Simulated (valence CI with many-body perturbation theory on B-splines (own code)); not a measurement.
## Fm XXXVII in brief

Level of theory: valence CI with perturbative core correlation (CI+MBPT): four valence electrons over a frozen Dirac-Fock core [Kr] 4d10 4f14, a basis of 9 s, 9 p, 8 d, 6 f, 3 g, 1 h functions for each j, with the one-electron correlation potential Σ1 (screened to all orders), the two-electron term Σ2, the three-electron term Σ3, Breit, model QED; selected single and double excitations, second order for the rest, scaled by the run's own slope (own B-spline code, finite nucleus).

The last digits are not significant, and no measured levels were compared; by estimate large intervals hold to a few tenths of a per cent, small ones and those within an open d or f shell to about a per cent. The list stops below the first excitations out of the core.

Levels are named by their leading jj configuration (3d3/2^4 stands for four electrons in 3d with j = 3/2), which in mixed levels can hold well under half, so a name can repeat and another be missing.

Rates and lifetimes use the calculated energies. Strong lines usually hold to 10 to 20 %, long lifetimes can be off by a factor of two.

Q: What is the ground level?

A: (5s^2 5p1/2^2) J=0, composition 68 % 5s2.5p2 3P + 31 % 5s2.5p2 1S.

Q: Where does the other parity begin?

A: At (5s 5p1/2^2 5p3/2) J=2, 1649400 cm⁻¹.

Q: What is the ionisation energy?

A: 1387.6 eV; NIST lists 1370 ± 70 eV (theoretical).

Q: Among levels below 2016300 cm⁻¹, which E1 lines absorb most strongly from the ground level?

A: to (5s 5p1/2^2 5p3/2) J=1 at 5.781 nm, f = 1.10.

Q: Name the longest-lived excited levels whose lifetime is computed, and their main decay.

A: (5s^2 5p1/2 5p3/2) J=2 at 997100 cm⁻¹ lives 527 ns, mostly by E2 to (5s^2 5p1/2^2) J=0; (5s^2 5p1/2 5p3/2) J=1 at 972920 cm⁻¹ lives 95.8 ns, mostly by M1 to (5s^2 5p1/2^2) J=0.

Run time: the calculation behind this took 76 s on one thread of Arm Neoverse V2. The host was shared with other jobs, which can slow a run.
